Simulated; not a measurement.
Input:

Input:
```yaml
crystal:
  periodic: [false, false, false]
  atoms:
    - {symbol: Re, position_ang: [-0.08926557, 0.07242381, 0.10920164]}
    - {symbol: O, position_ang: [-0.77089259, -1.36511864, -0.44417865]}
    - {symbol: O, position_ang: [0.16533556, 1.01946009, -1.26035083]}
    - {symbol: O, position_ang: [1.44242176, -0.33331471, 0.68076407]}
basis:
  gaussian:
    orbitals: def2-TZVPD
hamiltonian:
  xc: {name: B2PLYP}
total_charge: 1
magnetization: {spin_polarized: false}
correlation: {electrons: outside_noble_gas}
```

Q: Predict the final energy.

A: -303.44721 Eh (B2PLYP/def2-TZVPD). The basis has 163 functions. The run takes very roughly 25 core-seconds.
